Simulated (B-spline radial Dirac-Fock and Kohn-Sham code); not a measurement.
**Internal conversion coefficients of Mc at 169 keV**

Z = 115 (moscovium), transition energy 169 keV. Method: a Dirac-Hartree-Slater potential of the neutral atom with a Latter tail (no hole, which puts coefficients of high multipoles low close above an edge), finite nucleus with surface currents. Computed with a radial B-spline solver. The K shell is not open to conversion at this energy. Subshells that would emit electrons below 1 keV are left out.

Input file task.json (cfg lists n, l and occupation; rrms is the nuclear radius in fm):

```json
{"items": [{
  "Z": 115,
  "q": 0,
  "cfg": [[1, 0, 2], [2, 0, 2], [2, 1, 6], [3, 0, 2], [3, 1, 6], [3, 2, 10], [4, 0, 2], [4, 1, 6], [4, 2, 10], [4, 3, 14], [5, 0, 2], [5, 1, 6], [5, 2, 10], [5, 3, 14], [6, 0, 2], [6, 1, 6], [6, 2, 10], [7, 0, 2], [7, 1, 3]],
  "A": 290,
  "rrms": 6.1036,
  "do": "conversion",
  "gamma": [169.0],
  "edges": {"L1": 42669.62, "L2": 41781.8, "L3": 29023.46, "M1": 11549.08, "M2": 11071.5, "M3": 7965.3, "M4": 7171.79, "M5": 6658.85, "N1": 3365.62, "N2": 3121.71, "N3": 2224.91, "N4": 1834.75, "N5": 1693.8, "N6": 1181.72, "N7": 1139.57, "O1": 908.33, "O2": 795.59, "O3": 532.3, "O4": 364.84, "O5": 328.04, "O6": 127.48, "O7": 119.14, "P1": 183.94, "P2": 140.85, "P3": 80.82}
}]}
```

Run with: `python xray2_run.py task.json out`

```
subshell  electron energy (keV)        E2       E4        M1      M4     M5
      L1                 126.33     0.629     37.3      7.64     714   3020
      L2                 127.22      5.22      509      1.73     150    728
      L3                 139.98      1.63      103    0.0117    2310  20200
      M1                 157.45     0.215     19.0      1.91     334   1830
      M2                 157.93      1.54      209     0.488    72.3    426
      M3                 161.03     0.527     37.0   0.00348     970   9890
      M4                 161.83    0.0108     19.2  0.000266    24.5    312
      M5                 162.34   0.00248     13.0  0.000119    61.5   1460
      N1                 165.63    0.0687     6.69     0.566     115    667
      N2                 165.88     0.467     68.4     0.146    24.7    153
      N3                 166.78     0.163     11.8   0.00106     322   3420
      N4                 167.17   0.00394     7.25  9.46e-05    9.52    125
      N5                 167.31  0.000862     4.92  4.19e-05    23.6    577
      N6                 167.82  1.23e-05  0.00671  7.03e-07  0.0920   2.82
      N7                 167.86  1.19e-05   0.0189  6.07e-07  0.0265   3.61
   total                             10.7     1080      12.8    5320  44600
```

**Question.** For a pure E2 transition, what fraction of decays emits a photon?

**Answer.** 1/(1 + α) = 0.0851 with the total α = 10.7; the total includes the outer subshells that are not listed.
